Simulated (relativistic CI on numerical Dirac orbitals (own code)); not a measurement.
# No⁴⁺ (5f12) in a crystal field

Calculated by Dirac-Coulomb-Breit CI, KLI orbitals optimised for each configuration, model QED, valence Slater integrals scaled by 0.75, one configuration in a parametric crystal field (own radial code).

Field parameters in Wybourne normalisation; cubic f-shell fields have B⁴₄ = √(5/14) B⁴₀ and B⁶₄ = −√(7/2) B⁶₀. The field is a parameter set, without covalency.

S and J are read from ⟨S²⟩ = S(S + 1) and ⟨J²⟩ = J(J + 1) of each level; they are not fictitious spins.

C2v, B20 = 2350, B22 = -70, B40 = -1890, B42 = -2050, B44 = 1480, B60 = -2610, B62 = -1300, B64 = -420, B66 = 1120 cm⁻¹, the lowest 10 levels:

| E (cm⁻¹) | Degeneracy | S | J |
| --- | --- | --- | --- |
| 0.0 | 1 | 0.97 | 5.97 |
| 33.1 | 1 | 0.98 | 5.97 |
| 644 | 1 | 0.97 | 5.96 |
| 706 | 1 | 0.97 | 5.94 |
| 959 | 1 | 0.97 | 5.95 |
| 1057 | 1 | 0.97 | 5.98 |
| 1201 | 1 | 0.98 | 5.99 |
| 1375 | 1 | 0.97 | 5.91 |
| 1554 | 1 | 0.97 | 5.92 |
| 1600 | 1 | 0.97 | 5.97 |

C2v, B20 = -2380, B22 = 1200, B40 = 990, B42 = -1360, B44 = 1390, B60 = -1700, B62 = -1090, B64 = -1820, B66 = 1790 cm⁻¹, the lowest 10 levels:

```tsv
E (cm⁻¹)	Degeneracy	S	J
0.0	1	0.98	5.99
48.7	1	0.97	5.97
236	1	0.97	5.98
254	1	0.97	5.97
666	1	0.97	5.97
670	1	0.97	5.97
833	1	0.97	5.94
984	1	0.97	5.93
1013	1	0.96	5.91
1672	1	0.97	5.98
```

Oh, B40 = 8900, B60 = 3010 cm⁻¹, the lowest 16 levels:

```
E (cm⁻¹)  Degeneracy  Irrep     S     J
     0.0           1     A1  0.95  5.71
     994           3     T1  0.97  5.83
    1700           3     T2  0.96  5.90
    2047           1     A2  0.98  6.00
    3918           2      E  0.96  5.94
    3920           3     T2  0.97  5.98
    4538           3     T2  0.72  4.13
    6833           2      E  0.79  4.07
    7079           3     T1  0.78  4.22
    7286           1     A1  0.75  4.36
   14088           2      E  0.69  2.64
   17166           3     T2  0.64  2.17
   18950           3     T1  0.98  4.90
   20139           2      E  0.90  4.57
   20267           3     T2  0.99  4.89
   21198           3     T1  1.00  4.94
```

Oh, B40 = 1520, B60 = 880 cm⁻¹, the lowest 16 levels:

| E (cm⁻¹) | Degeneracy | Irrep | S | J |
| --- | --- | --- | --- | --- |
| 0.0 | 1 | A1 | 0.97 | 5.96 |
| 58.4 | 1 | A2 | 0.98 | 6.00 |
| 120 | 3 | T1 | 0.98 | 5.99 |
| 137 | 3 | T2 | 0.98 | 6.00 |
| 624 | 2 | E | 0.98 | 6.00 |
| 671 | 3 | T2 | 0.98 | 6.00 |
| 3377 | 3 | T2 | 0.74 | 4.00 |
| 3671 | 1 | A1 | 0.74 | 4.05 |
| 3814 | 3 | T1 | 0.75 | 4.02 |
| 3929 | 2 | E | 0.75 | 4.00 |
| 13764 | 2 | E | 0.62 | 2.07 |
| 14228 | 3 | T2 | 0.62 | 2.01 |
| 17636 | 3 | T1 | 1.00 | 4.99 |
| 17776 | 3 | T2 | 1.00 | 5.00 |
| 17784 | 2 | E | 0.99 | 4.96 |
| 18067 | 3 | T1 | 1.00 | 5.00 |

C2v, B20 = 1960, B22 = 1080, B40 = -160, B42 = 1950, B44 = 2380, B60 = -2280, B62 = 370, B64 = 40, B66 = 440 cm⁻¹, the lowest 10 levels:

```json
{"E (cm⁻¹)": "0.0", "Degeneracy": "1", "S": "0.97", "J": "5.94"}
{"E (cm⁻¹)": "120", "Degeneracy": "1", "S": "0.97", "J": "5.97"}
{"E (cm⁻¹)": "139", "Degeneracy": "1", "S": "0.97", "J": "5.95"}
{"E (cm⁻¹)": "241", "Degeneracy": "1", "S": "0.97", "J": "5.98"}
{"E (cm⁻¹)": "603", "Degeneracy": "1", "S": "0.97", "J": "5.94"}
{"E (cm⁻¹)": "751", "Degeneracy": "1", "S": "0.97", "J": "5.99"}
{"E (cm⁻¹)": "752", "Degeneracy": "1", "S": "0.97", "J": "5.97"}
{"E (cm⁻¹)": "961", "Degeneracy": "1", "S": "0.96", "J": "5.89"}
{"E (cm⁻¹)": "1318", "Degeneracy": "1", "S": "0.97", "J": "5.98"}
{"E (cm⁻¹)": "1410", "Degeneracy": "1", "S": "0.97", "J": "5.94"}
```

The next free-ion level lies 3335 cm⁻¹ above the lowest; the field splits the ground level into components whose J stays near 6 as long as their spread is small against that gap.

Levels of this model without a field, named by their leading LS term (the scale mimics covalency, so terms lie below those of the real free ion): ³H6 0, ³F4 3335, ¹D2 13734, ³H5 17477, ³F4 21204, ³F3 22101, ³P0 30697, ³P2 32021 cm⁻¹.
